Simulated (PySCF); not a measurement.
## Th(81+): fine-structure interval

Th(81+) [He] 2s2 2p5 [2p1/2^2 2p3/2^3, M_J = 3/2] → Th(81+) [He] 2s2 2p5 [2p1/2^1 2p3/2^4, M_J = 1/2], as a difference of total energies. All numbers are calculated (PySCF 2.14, the two-component X2C-1e Hamiltonian, in an even-tempered Gaussian basis (16 s from 76 bohr⁻², ratio 2.4; 13 p from 99 bohr⁻², ratio 2.4; 5 d from 330 bohr⁻², ratio 2.6; 4 f from 500 bohr⁻², ratio 2.6)). Correlated levels: nothing frozen; the 20 highest virtual spinors dropped. "Screened" scales the spin-orbit matrix elements by Boettger's factors to mimic the two-electron term; Breit and QED terms are absent.

```
                    method  fine-structure interval (cm⁻¹)
 GHF (screened spin-orbit)                        28568000
GMP2 (screened spin-orbit)                        28570000
     GHF (bare spin-orbit)                        29353000
```
